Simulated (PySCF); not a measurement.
B(OAc)2(OMe), SMILES C(OB(OC(C)=O)OC)(C)=O (C5H9BO5) (GFN2-xTB optimised geometry):

```
20

B     -1.192     0.760     0.000
O     -1.829    -0.461    -0.163
C     -1.286    -1.682     0.036
C     -2.228    -2.761    -0.422
O     -0.211    -1.870     0.529
H     -1.801    -3.736    -0.212
H     -2.405    -2.651    -1.489
H     -3.180    -2.646     0.090
O      0.197     0.760     0.000
C      1.074     1.472     0.719
C      2.487     1.140     0.335
O      0.753     2.249     1.576
H      3.180     1.728     0.928
H      2.634     1.334    -0.725
H      2.647     0.078     0.507
O     -2.017     1.802     0.000
C     -1.662     3.174     0.036
H     -1.069     3.397     0.926
H     -1.086     3.442    -0.853
H     -2.594     3.736     0.053
```

Computed with PBE0/def2-SVP (PySCF).

**Question.** What are the frontier orbital energies and the dipole moment?

**Answer.** HOMO-2 -8.85 eV, HOMO-1 -8.08 eV, HOMO -7.85 eV, LUMO -0.20 eV, LUMO+1 0.28 eV; dipole moment 2.23 D.

On the same geometry PySCF with PBE/def2-SVP gives HOMO-2 -7.26 eV, HOMO-1 -6.30 eV, HOMO -6.07 eV, LUMO -1.27 eV, LUMO+1 -0.83 eV; dipole moment 2.13 D.

Meta-Löwdin charges at PBE0/def2-SVP: B1 0.55, O2 -0.38, C3 0.52, C4 -0.34, O5 -0.42, H6 0.12, H7 0.13, H8 0.13, O9 -0.37, C10 0.53, C11 -0.34, O12 -0.43, H13 0.12, H14 0.13, H15 0.14, O16 -0.35, C17 -0.08, H18 0.12, H19 0.10, H20 0.12.
